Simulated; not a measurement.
Total energies of Ag(NCMe)Cl (C2H3AgClN) from the program at PBE-D4/def2-TZVP, gas phase (1 Eh = 27.2114 eV = 2625.5 kJ/mol). The reference geometry is relaxed at PBE0-D4/def2-SVP.

```csv
state,geometry,energy (Eh)
charge 0 singlet,reference,-739.74646
charge 1 doublet,reference,-739.41886
free Ag atom (doublet),–,-146.98341
free N atom (quartet),–,-54.53214
free C atom (triplet),–,-37.79597
free H atom (doublet),–,-0.49962
free Cl atom (doublet),–,-459.95840
```

In the def2 sets Ag takes a core potential; there is no spin–orbit coupling.

Task: Work out the vertical ionisation energy to the doublet.

Result: E(charge 1 doublet) − E(charge 0 singlet) = -739.41886 − (-739.74646) = 0.32760 Eh = 8.91 eV. For comparison, −ε of the highest occupied level is 5.49 eV at this level, 3.42 eV less.

Task: What is the binding energy per atom against free atoms?

Result: Atoms: 1 × (-146.98341) + 1 × (-54.53214) + 2 × (-37.79597) + 3 × (-0.49962) + 1 × (-459.95840) = -738.56475 Eh. Binding: -738.56475 − (-739.74646) = 1.18171 Eh = 32.16 eV, or 4.02 eV for each of 8 atoms (no zero-point energy, no counterpoise term).

Time and hardware: of two timed runs behind this (PBE-D4/def2-TZVP single point; inputs of 8 atoms), the shorter took 1.6 s of wall time and the longer 26 s, on 4 threads of Arm Neoverse V1. The hosts were shared with other jobs. The program was a development build.
